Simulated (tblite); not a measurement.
Computed values, GFN2-xTB/tblite, gas phase, harmonic and unscaled. Errors from tens to a few hundred cm⁻¹ against measured bands are possible. Modes of hydrogen on silicon can be 10 to 20 % off. One conformer each. Thermal functions are those of the rigid rotor and harmonic oscillator, without mixing of conformers.

Question: Order these by their ideal-gas entropy at 500 K and 1 bar, highest first (cal/(mol K)).
A. `C/C=N\NC`
B. `C[C@@H]1[SiH2]CC2=C1C=CC2`
C. `CC(=O)c1ccc(C=O)cp1`
D. `CCCC(C)(C)S(=O)(=O)Cl`

Answer: D (142.8), C (130.7), B (119.8), A (93.9).

```csv
SMILES,atoms,mass (u),symmetry number,modes under 300 cm⁻¹,ZPE (kcal/mol),S translation (cal/(mol K)),S rotation,S vibration,S,Cp
CCCC(C)(C)S(=O)(=O)Cl,23,184.03,1,12,117.2,44.1,32.2,66.5,142.8,68.8
CC(=O)c1ccc(C=O)cp1,18,166.02,1,9,79.2,43.8,32.1,54.8,130.7,58.9
C[C@@H]1[SiH2]CC2=C1C=CC2,21,136.07,1,5,106.4,43.2,30.8,45.8,119.8,61.9
C/C=N\NC,13,72.07,1,4,69.2,41.3,27.0,25.5,93.9,35.4
```

Entropies and Cp are for 500 K and 1 bar.

Cost: of two of the runs behind this (GFN2-xTB harmonic vibrations; inputs of 18 to 21 atoms), the shorter took 0.64 s of wall time and the longer 1.6 s, on one thread of Arm Neoverse N1 or Arm Neoverse V2. The hosts were shared with other jobs, which can slow a run.
